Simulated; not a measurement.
Reactions of BrH3InN, SMILES `[NH2][InH][Br]`.

Calculated with an electronic-structure code (gas phase, PBE0-D4/def2-TZVP geometries, no zero-point term in ΔE). CCSD(T)/CBS adds triple-zeta CCSD(T) − MP2 to the extrapolated MP2 energy (def2 sets, frozen cores). This one scheme is used for every species, atoms too. Functionals use def2-TZVPP. B3LYP here is the variant with VWN-RPA as its local correlation; programs differ in this. No spin–orbit coupling; open shells (•) take unrestricted orbitals. Spin–orbit coupling would lower the free atoms: a little for Cl. def2 core potentials past Kr. For Br, In outer-core shells are correlated without core-valence functions, so the limit isn't a true one: a few kJ/mol of doubt a bond, and 10 to 20 or more in all where bonds break to atoms. Scalar relativity is left out up to krypton. Each species was taken in one conformer, which may not be the lowest.

| reaction | LDA (SPW92) (kJ/mol) | B3LYP-D4 (kJ/mol) | PBE-D4 (kJ/mol) |
| --- | --- | --- | --- |
| `[NH2][InH][Br]` + HCl → `[NH2][InH][Cl]` + HBr | 16 | 17 | 17 |
| `[NH2][InH][Br]` → H• + `[NH2][In][Br]`• | 323 | 288 | 276 |
| `[NH2][InH][Br]` + Cl• → `[NH2][In][Br]`• + HCl | -180 | -151 | -169 |
| `[NH2][InH][Br]` + `CNC` → `C[N](C)[InH][Br]` + NH₃ | -5 | -1 | -3 |
| `[NH2][InH][Br]` + H₂ → `[Br][InH2]` + NH₃ | -8 | -8 | -6 |

Task: Give the CCSD(T)/CBS values in the same order. (Best estimate.)

Result: Computed: 19, 311, -139, -6, 1 kJ/mol.

Largest T1 diagnostic: 0.016, for `[NH2][In][Br]`•.

Wall times of runs on species here (2 to 12 atoms): PBE-D4/def2-TZVPP single point (10 runs), 0.1 to 4.2 s each on 2 to 4 threads, plus one NVIDIA H100 GPU for one of the runs; PBE0-D4/def2-TZVP vibrational analysis (10 runs), 0.15 s to 2.1 min each on 2 to 4 threads, plus one NVIDIA H100 GPU for one of the runs. They ran on AMD EPYC 7R13 or Intel Xeon Platinum 8259CL (where recorded). Some hosts and some GPUs were shared, so the times are rough. The program was a development build.
